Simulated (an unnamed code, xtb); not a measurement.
One start relaxed at several levels (xtb for GFN2-xTB, else the unnamed code in def2-TZVP; correlated levels with the program's default frozen cores; the unnamed code runs restricted): CH5NSi2 (intended: SMILES [SiH3]C1=N[SiH2]1), force-field geometry of the drawing.

```xyz
9

Si     0.1114    -1.1614     0.9905
C      0.2553     0.4356     0.0863
N      0.8012     1.7169     0.0237
Si    -0.2035     1.3412    -1.2587
H      1.4417    -1.7763     1.1098
H     -0.7825    -2.0624     0.2481
H     -0.4398    -0.9155     2.3311
H     -1.6240     1.6835    -1.0953
H      0.4401     0.7386    -2.4354
```
Charge 0, spin multiplicity 1.

MP2 started from a stationary point reached with PBE0/def2-TZVP. The start has about Cs symmetry, which a relaxation tends to keep; saddle points are then followed down their imaginary modes, and whether a run stops on one can hang on numerical noise. Bonds are judged by distance (1.2 times the sum of covalent radii, 1.32 for bridging hydrogen, 1.5 where pieces are held stiffly; atoms across a flat four-ring of two O, N, S or halogen bridges, and doubly bridged s-block atoms, are not joined).

| level | first stationary point | lowering from it (kcal/mol) | final structure | point group | C–N bonds (Å) | C–Si bonds (Å) | N–Si bonds (Å) | lowest mode (cm⁻¹) | rough cost (core-s, shared machine) |
|---|---|---|---|---|---|---|---|---|---|
| GFN2-xTB | first-order saddle, 90i cm⁻¹ | 0.7 | same bonds | Cs | 1.290 | 1.849 to 1.873 | 1.781 | 86 | - |
| PBE | first-order saddle, 97i cm⁻¹ | 0.9 | same bonds | Cs | 1.288 | 1.820 to 1.883 | 1.826 | 99 | 300 |
| PBE0 | first-order saddle, 95i cm⁻¹ | 0.9 | same bonds | Cs | 1.279 | 1.801 to 1.875 | 1.796 | 97 | 600 |
| MP2 | first-order saddle, 89i cm⁻¹ | 0.8 | same bonds | Cs | ? | ? | ? | 92 | 2000 (from a pre-relaxed start) |

Question: Estimate the withheld MP2 entries.

Answer: 
- MP2, C–N bonds (Å): 1.300
- MP2, C–Si bonds (Å): 1.807 to 1.878
- MP2, N–Si bonds (Å): 1.812
